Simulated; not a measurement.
C3H3F5O (`OC(F)(C(F)F)C(F)F`). Total charge 0; spin multiplicity 1.

```xyz
12

O     0.1447    1.6007   -0.1830
C     0.3294    0.2938    0.1244
F     1.6148    0.0718    0.5847
C     0.1818   -0.6363   -1.0875
F     0.9522   -0.1226   -2.0824
F    -1.0881   -0.6521   -1.5216
C    -0.5881   -0.0518    1.3009
F    -0.4827   -1.3751    1.5602
F    -1.8697    0.2212    1.0177
H     0.5716    1.7903   -1.0277
H     0.5141   -1.6533   -0.8718
H    -0.2800    0.5132    2.1861
```

Q: List the harmonic frequencies (cm⁻¹, unscaled) at PBE0-D4/def2-TZVP. (An estimate is asked.)

A: Computed: 58, 90, 156, 224, 255, 295, 354, 393, 416, 501, 551, 571, 654, 704, 868, 1075, 1100, 1131, 1156, 1180, 1201, 1292, 1351, 1370, 1374, 1440, 1457, 3097, 3131, 3809.

Q: Is this a minimum?

A: Yes, all 30 modes are real.

Q: Give the ideal-gas thermochemistry at 298.15 K and 1 bar (rigid rotor, harmonic oscillator; point group C1, symmetry number 1).

A: Zero-point energy 186.9 kJ/mol; H(298) − E = 211.7 kJ/mol; entropy 383.6 J/(mol·K), of which translation 171.4, rotation 120.7, vibration 91.5; G(298) − E = 97.4 kJ/mol. Modes under 100 cm⁻¹ are hindered rotations or soft bends, so the harmonic entropy is rough.

Q: And at 400, 500, 600, 800 and 1000 K?

A: 
| T (K) | H − E (kJ/mol) | S (J/mol/K) | G − E (kJ/mol) |
| --- | --- | --- | --- |
| 400 | 226.5 | 426.0 | 56.1 |
| 500 | 243.5 | 463.7 | 11.6 |
| 600 | 262.3 | 498.0 | -36.5 |
| 800 | 304.0 | 557.9 | -142.3 |
| 1000 | 349.6 | 608.6 | -259.1 |

Q: Rotational constants (cm⁻¹)?

A: 0.07205, 0.04678, 0.04091.

Wall times of runs on this molecule (12 atoms): PBE0-D4/def2-TZVP relaxation, 28 s; PBE0-D4/def2-TZVP vibrational analysis, 85 s. They ran on one NVIDIA H100 GPU, with 5 threads of AMD EPYC 7R13. The hosts and some GPUs were shared with other jobs. The program was a development build.
